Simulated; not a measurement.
Reactions of CH7ClOSi2, SMILES `O[SiH2]C[SiH2]Cl`.

Program: an electronic-structure code. Geometries: PBE0-D4/def2-TZVP. ΔE: electronic, gas phase. CCSD(T)/CBS is the MP2 limit (def2-TZVPP, def2-QZVPP) plus CCSD(T) − MP2 in def2-TZVPP, frozen cores. This one scheme is used for every species. Functionals use def2-TZVPP. B3LYP here is the variant with VWN-RPA as its local correlation; programs differ in this. Open shells (•) are unrestricted, without spin–orbit coupling. For Se outer-core shells are correlated without core-valence functions, which leaves a few kJ/mol of doubt a bond. Scalar relativity is left out up to krypton. One conformer a species, not always the lowest.

```csv
reaction,B3LYP-D4 (eV),B2PLYP (eV)
`O[SiH2]C[SiH2]Cl` → `[CH2][SiH2]Cl`• + `O[SiH2]`•,3.89,3.91
`O[SiH2]C[SiH2]Cl` + `F[Si](S)(Cl)Cl` → `F[Si](Cl)(Cl)S[SiH2]Cl` + `C[SiH2]O`,-0.58,-0.54
`O[SiH2]C[SiH2]Cl` → `O[SiH]([SiH3])CCl`,1.80,1.88
`O[SiH2]C[SiH2]Cl` + NH₃ → `N[SiH2]C[SiH2]Cl` + H₂O,0.47,0.50
`O[SiH2]C[SiH2]Cl` + H–F → `F[SiH2]Cl` + `C[SiH2]O`,-1.35,-1.44
`O[SiH2]C[SiH2]Cl` + `C[SeH]` → `C[Se][SiH2]Cl` + `C[SiH2]O`,-0.58,-0.58
`O[SiH2]C[SiH2]Cl` → `OC[SiH2]Cl` + `[SiH2]`,4.51,4.56
`O[SiH2]C[SiH2]Cl` + H₂O → `O[SiH2]C[SiH2]O` + HCl,-0.07,-0.07
```

Task: Give the CCSD(T)/CBS values in the same order. (An estimate is asked.)

Result: Computed: 4.15, -0.56, 1.89, 0.44, -1.29, -0.58, 4.65, -0.02 eV.

Largest T1 diagnostic: 0.015, for `O[SiH2]`•.

Wall times of runs on species here (2 to 13 atoms): PBE0-D4/def2-TZVPP single point (18 runs), 0.15 to 12 s each on 2 to 4 threads, plus one NVIDIA H100 GPU for 2 of the runs; PBE0-D4/def2-TZVP vibrational analysis (12 runs), 0.8 s to 2.5 min each on 2 to 4 threads. They ran on various AMD EPYC and Arm Neoverse processors (where recorded). Some hosts and some GPUs were shared with other jobs. The program was a development build.
